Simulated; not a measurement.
A geometry optimisation was started from the structure below. SnH(SiH3)3, start shape: tetrahedral.

```xyz
14

Sn     0.0000     0.0000     0.6920
H      0.0000     0.0000     2.3728
Si     2.3304     0.0000    -0.1319
H      3.2612     0.0000     1.0188
H      2.5636    -1.2082    -0.9542
H      2.5636     1.2082    -0.9542
Si    -1.1652     2.0182    -0.1319
H     -0.5926     2.4215    -1.4357
H     -2.6063     1.7240    -0.2966
H     -0.9953     3.1191     0.8425
Si    -1.1652    -2.0182    -0.1319
H     -0.5926    -2.4215    -1.4357
H     -0.9953    -3.1191     0.8425
H     -2.6063    -1.7240    -0.2966
```
Charge 0, spin multiplicity 1.

**Question.** Where does a relaxation with PBE0/def2-TZVP with def2 ECPs, restricted take it?

**Answer.** After 21 energy evaluations the energy has fallen by 4.58 kcal/mol and the intended bonds are there, in a shape that is tetrahedral. The end point (Cs): first-order saddle, 65i cm⁻¹. The lowest imaginary mode moves mainly H4, H5, H6. The symmetry of the start probably held the run here.
Followed downhill from there, the structure relaxes by a further 0.46 kcal/mol and now the bonds are those of the previous point, in a shape that is tetrahedral (now against before: another conformation, H–Si–Sn–Si torsions 58/59° against 2/58°). The end point (C3v): minimum.

Final distances Sn1–H2 1.714 Å, Sn1–Si3 2.568 Å, Sn1–Si7 2.568 Å, Sn1–Si11 2.568 Å; angles at Sn1 108, 108, 108, 111, 111, 111°.

Bonds are judged by distance (1.2 times the sum of covalent radii, 1.32 for bridging hydrogen, 1.5 where pieces are held stiffly; atoms across a flat four-ring of two O, N, S or halogen bridges, and doubly bridged s-block atoms, are not joined).
